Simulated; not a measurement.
Reactions of AlH$_{4}$NOS (`[NH2][Al]([OH])[SH]`).

Calculated with an electronic-structure code (gas phase, PBE0-D4/def2-TZVP geometries, no zero-point term in ΔE). CCSD(T)/CBS is the MP2 limit (def2-TZVPP, def2-QZVPP) plus CCSD(T) − MP2 in def2-TZVPP, frozen cores. This one scheme is used for every species, atoms too. DFT in def2-TZVPP. B3LYP here is the variant with VWN-RPA as its local correlation; programs differ in this. No spin–orbit coupling; open shells (•) take unrestricted orbitals. Spin–orbit coupling would lower the free atoms: a little for Al, O, S. Bonds to Br are less sure, by a few kJ/mol each and by 10 to 20 or more in all where they break to atoms, as the def2 sets lack core-valence functions. Scalar relativity is left out up to krypton. Each species was taken in one conformer, which may not be the lowest.

```tsv
reaction	r2SCAN-D4 (eV)	PBE0-D4 (eV)	B3LYP-D4 (eV)	LDA (SPW92) (eV)	CCSD(T)/CBS(def2) (eV)
`[NH2][Al]([OH])[SH]` + HBr → `[NH2][Al]([OH])[Br]` + H₂S	-0.52	-0.51	-0.52	-0.45	-0.54
`[NH2][Al]([OH])[SH]` + H₂S → `[NH2][Al]([SH])[SH]` + H₂O	0.21	0.13	0.25	0.19	0.19
`[NH2][Al]([OH])[SH]` + CH₃NH₂ → `C[NH][Al]([OH])[SH]` + NH₃	0.00	0.00	-0.01	-0.01	0.00
`[NH2][Al]([OH])[SH]` → `[NH2][Al][SH]`• + `[OH]`•	5.45	5.41	5.47	6.26	5.74
`[NH2][Al]([OH])[SH]` → Al• + 4 H• + N• + O• + S•	28.94	28.59	28.82	33.01	29.10
`[NH2][Al]([OH])[SH]` + H₂O → `[NH2][Al]([OH])[OH]` + H₂S	-0.22	-0.15	-0.27	-0.20	-0.21
`[NH2][Al]([OH])[SH]` + HCl → `[OH][Al]([SH])[Cl]` + NH₃	-0.83	-0.83	-0.79	-0.74	-0.80
`[NH2][Al]([OH])[SH]` + HCl → `[NH2][Al]([SH])[Cl]` + H₂O	-0.34	-0.38	-0.31	-0.29	-0.35
`[NH2][Al]([OH])[SH]` + `O[SiH3]` → `[OH][Al]([SH])[O][SiH3]` + NH₃	-0.76	-0.73	-0.78	-0.65	-0.76
`[NH2][Al]([OH])[SH]` → `[NH2][Al][OH]`• + `[SH]`•	4.10	4.13	4.06	4.60	4.29
```

Largest T1 diagnostic: 0.018, for Al•.

Wall-clock times of runs on species here (2 to 11 atoms): PBE0-D4/def2-TZVPP single point (19 runs), 0.2 to 4.1 s each; r2SCAN-D4/def2-TZVPP single point (19 runs), 0.45 to 6.5 s each; MP2/def2-QZVPP single point (11 runs), 4.3 to 26 s each; PBE0-D4/def2-TZVP vibrational analysis (19 runs), 0.8 s to 10 min each. They ran on 2 to 4 threads of AMD EPYC 7R13 or Arm Neoverse V1 (where recorded). Some hosts were shared with other jobs. The program was a development build.
